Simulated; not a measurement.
PBE against CCSD(T) for [BHN]−. Each level is taken at its own relaxed geometries (where no basis is named, def2-TZVPD; correlated levels with the program's default frozen cores; DFT functionals carry a dispersion term only where D3 is named).

The structure compared is the lowest at CCSD(T) among those that both levels reach and that pass the checks made (modes over 15 cm⁻¹, clear bonding, no singlet with degenerate open orbitals and, where defined, T1 under 0.022 for singlets or 0.03 for open shells and <S²> within 0.1 of the pure value). Its geometry at CCSD(T):

```xyz
3

B     -0.0288     0.0004    -0.0002
N      1.2497    -0.0106     0.0140
H     -1.2208     0.0102    -0.0137
```
Charge -1, spin multiplicity 1.

```json
[
 {"quantity": "mean B–H bond of the singlet (Å)", "BLYP/6-31G*": "1.200", "PBE": "1.197", "r2SCAN": "1.189", "r2SCANh": "1.187", "PBE0": "1.190", "CAM-B3LYP": "1.184", "MP2": "1.188", "CCSD(T)": "1.192", "PBE − CCSD(T)": "+0.004"},
 {"quantity": "mean N–B bond of the singlet (Å)", "BLYP/6-31G*": "1.278", "PBE": "1.275", "r2SCAN": "1.266", "r2SCANh": "1.262", "PBE0": "1.262", "CAM-B3LYP": "1.254", "MP2": "1.286", "CCSD(T)": "1.279", "PBE − CCSD(T)": "-0.004"},
 {"quantity": "highest mode of the singlet (cm⁻¹)", "BLYP/6-31G*": "2661", "PBE": "2655", "r2SCAN": "2714", "r2SCANh": "2733", "PBE0": "2722", "CAM-B3LYP": "2754", "MP2": "2749", "CCSD(T)": "2704", "PBE − CCSD(T)": "-49"},
 {"quantity": "harmonic zero-point energy of the singlet (kcal/mol)", "BLYP/6-31G*": "8.16", "PBE": "7.99", "r2SCAN": "8.22", "r2SCANh": "8.31", "PBE0": "8.31", "CAM-B3LYP": "8.46", "MP2": "8.02", "CCSD(T)": "8.03", "PBE − CCSD(T)": "-0.04"}
]
```

Singlets are restricted at MP2, CCSD(T). Singlets are unrestricted at BLYP/6-31G*, PBE, r2SCAN, r2SCANh, PBE0, CAM-B3LYP. CCSD(T) started from a stationary point reached with r2SCANh/def2-TZVPD; MP2 started from a stationary point reached with r2SCANh/def2-TZVPD. Only some starts were tried; other isomers or loose complexes may lie lower. Multiplicity 3 is left out (unconverged or unlike at the two levels, or too high above the lowest end found). Modes are matched by rank, not by symmetry. 

CCSD(T) is a level with limits of its own, so these are differences from it and not errors. Differences are taken before rounding.
Bonds are judged by distance (1.2 times the sum of covalent radii, 1.32 for bridging hydrogen, 1.5 where pieces are held stiffly; atoms across a flat four-ring of two O, N, S or halogen bridges, and doubly bridged s-block atoms, are not joined).
